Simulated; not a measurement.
Reactions of C$_{2}$H$_{8}$InNS, SMILES `C[CH2][In]([NH2])[SH]`.

Calculated with an electronic-structure code (gas phase, PBE0-D4/def2-TZVP geometries, no zero-point term in ΔE). CCSD(T)/CBS is the MP2 limit (def2-TZVPP, def2-QZVPP) plus CCSD(T) − MP2 in def2-TZVPP, frozen cores. This one scheme is used for every species. def2 core potentials past Kr. For In outer-core shells are correlated without core-valence functions, which leaves a few kJ/mol of doubt a bond. One conformer a species, not always the lowest.

Question: Order these by ΔE at CCSD(T)/CBS, lowest first. (Estimate.)
A. `C[CH2][In]([NH2])[SH]` + CH₃OH → `C[O][In]([NH2])[SH]` + `CC`
B. `C[CH2][In]([NH2])[SH]` → `C[N](C)[InH][SH]`
C. `C[CH2][In]([NH2])[SH]` + NH₃ → `[NH2][In]([NH2])[SH]` + `CC`
D. `C[CH2][In]([NH2])[SH]` + `CNC` → `C[CH2][In]([SH])[N](C)C` + NH₃
E. `C[CH2][In]([NH2])[SH]` + `SBCl` → `C[CH2][InH][NH2]` + `SB(S)Cl`
F. `C[CH2][In]([NH2])[SH]` + H–F → `[NH2][In]([F])[SH]` + `CC`

Answer: F (-0.83 eV), A (-0.47 eV), C (-0.27 eV), D (-0.01 eV), E (+0.39 eV), B (+0.89 eV).

Largest T1 diagnostic: 0.015, for `[NH2][In]([F])[SH]`.

Wall-clock times of runs on species here: CCSD(T)/def2-QZVPP single point (6 runs), 0.75 s to 5.5 min each. They ran on 2 threads of AMD EPYC 7R13 (where recorded), plus one NVIDIA H100 GPU for one of the runs. Some shared hosts and GPUs; development build.
